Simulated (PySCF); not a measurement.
Constitutional and geometric isomers with formula CH6OSi. All species are isolated molecules in the gas phase. One relaxed conformer stands for each flexible species; it need not be the lowest. Strings in code marks are SMILES.

Method: r2SCAN-D4/def2-TZVP (PySCF). Delta-SCF ions had no search for a lower state. Excitations are Tamm–Dancoff values on a coarser integration grid. The basis has no diffuse functions, so Rydberg states are missing or too high.

| species | vertical ionisation energy (Delta-SCF) (eV) | T1 excitation (TDA) (eV) | HOMO–LUMO gap (eV) | HOMO (eV) |
|---|---|---|---|---|
| `OC[SiH3]` (H–O–C–Si torsion 60°) | 9.84 | … | 6.50 | -6.38 |
| `CO[SiH3]` | … | 6.52 | 6.89 | -7.00 |
| `C[SiH2]O` (C–Si–O–H torsion 70°) | … | 7.06 | 7.47 | -7.28 |

Problem. What belongs in the gaps?

Solution. 
- `OC[SiH3]` (H–O–C–Si torsion 60°), T1 excitation (TDA) (eV): 6.11
- `CO[SiH3]`, vertical ionisation energy (Delta-SCF) (eV): 10.27
- `C[SiH2]O` (C–Si–O–H torsion 70°), vertical ionisation energy (Delta-SCF) (eV): 10.47
